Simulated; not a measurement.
A nudged elastic band was laid between two geometries of ClGeH3 + H2 (7 atoms, charge 0, multiplicity 1).

Level of theory: RKS revPBE-D4/def2-SVP.

| Item | Value |
| --- | --- |
| movable images | 9 |
| climbing image | yes |
| spring | 5.0 eV/Å² |
| optimiser | quadratic models (default) |
| start path | through a guess of the saddle point |
| force threshold | 0.05 eV/Å |
| iteration limit | 60 |
| end points | relaxed |

Initial state:

```xyz
7
Properties=species:S:1:pos:R:3
Ge 0.495 0.000 -0.116
Cl 0.433 0.000 2.075
H 1.988 0.000 -0.529
H -0.229 1.282 -0.597
H -0.229 -1.282 -0.597
H -3.190 0.000 1.273
H -2.521 0.000 1.648
```

Final state:

```xyz
7
Properties=species:S:1:pos:R:3
Ge -0.326 0.000 -0.562
Cl -0.348 0.000 3.463
H 0.932 0.000 0.336
H -0.351 1.269 -1.451
H -0.351 -1.269 -1.451
H -1.599 0.000 0.332
H -1.209 0.000 2.492
```

Problem. Which bonds break or form, and what moves?

Solution. Bonds broken: Ge1–Cl2, H6–H7. Bonds formed: Ge1–H6, Cl2–H7. ClGeH3 + H2 becomes ClH + GeH4.

Problem. What energy profile does the band end with?

Solution. The run converged. The highest image is number 6 of 0 to 10, 2.04 eV above the first end and 1.54 eV above the last; the last end lies 0.50 eV above the first. A vibrational analysis at the climbing image gives 2 clearly imaginary modes (1042i, 112i cm⁻¹): a point of higher order. A lower path may pass nearby, or the ends, which weren't checked, may share the extra mode. The orbitals stay closed-shell, which can raise the energy where a bond breaks towards radicals; this wasn't checked here.

| image | path coordinate (Å) | energy (eV) | Ge1–Cl2 (Å) | H6–H7 (Å) | Ge1–H6 (Å) |
| --- | --- | --- | --- | --- | --- |
| 0 | 0.00 | 0.00 | 2.19 | 0.77 | 3.94 |
| 1 | 0.45 | 0.00 | 2.19 | 0.77 | 3.55 |
| 2 | 0.91 | 0.03 | 2.20 | 0.77 | 3.12 |
| 3 | 1.36 | 0.18 | 2.21 | 0.77 | 2.73 |
| 4 | 1.81 | 0.59 | 2.26 | 0.77 | 2.38 |
| 5 | 2.26 | 1.39 | 2.44 | 0.81 | 2.08 |
| 6 | 2.72 | 2.04 | 2.70 | 0.98 | 1.85 |
| 7 | 3.20 | 1.37 | 3.00 | 1.27 | 1.64 |
| 8 | 3.68 | 0.75 | 3.37 | 1.48 | 1.57 |
| 9 | 4.16 | 0.53 | 3.76 | 1.74 | 1.56 |
| 10 | 4.65 | 0.50 | 4.03 | 2.19 | 1.56 |

Problem. What is the geometry of the highest image?

Solution. 
```xyz
7
Properties=species:S:1:pos:R:3
Ge -0.182 0.000 -0.125
Cl -0.053 0.000 2.577
H 1.356 0.000 0.086
H -0.608 1.310 -0.838
H -0.608 -1.310 -0.838
H -1.830 0.000 0.726
H -1.326 0.000 1.571
```

The band took 10 iterations and of the order of 2.9 core-minutes.

The run took 2.9 min on 1 thread of Intel(R) Xeon(R) Platinum 8259CL CPU @ 2.50GHz (Skylake/Cascade Lake), on a shared host, peak memory 0.18 GiB.
